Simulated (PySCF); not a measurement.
Isomers of C5H13AlO, from PBE0-D3(BJ)/def2-SVP geometry optimisation, gas phase in PySCF. One conformer each, no zero-point energy, no frequencies.

Question: Which isomer lies lower at this level?
A. `C[CH2][Al]([CH2]C)[O]C` (AlEt2(OMe)): A = 2533, B = 1314, C = 889.2 MHz, dipole 0.87 D
B. `[CH2:1]=[C:2]([CH3:3])[AlH2-:4][O+:5]([CH3:6])[CH3:7]` with C1–C2–Al4–O5 -36°, C2–Al4–O5–C6 112°: A = 3332, B = 1217, C = 1122 MHz, dipole 4.84 D

Answer: A. That is AlEt2(OMe) (`C[CH2][Al]([CH2]C)[O]C`), 53.7 kcal/mol below the other.

```csv
SMILES,mapped SMILES,E (Eh),relative (kcal/mol),relative (kJ/mol),dipole (D)
C[CH2][Al]([CH2]C)[O]C,–,-515.35131,0.0,0.0,0.87
C=[C](C)[AlH2-][O+](C)C,[CH2:1]=[C:2]([CH3:3])[AlH2-:4][O+:5]([CH3:6])[CH3:7],-515.26573,53.7,224.7,4.84
```

Time and hardware: of two timed runs behind this (PBE0-D3(BJ)/def2-SVP geometry optimisation), the shorter needed 2.4 min of wall time and the longer 3.7 min, on one thread of Arm Neoverse V1. Shared hosts.
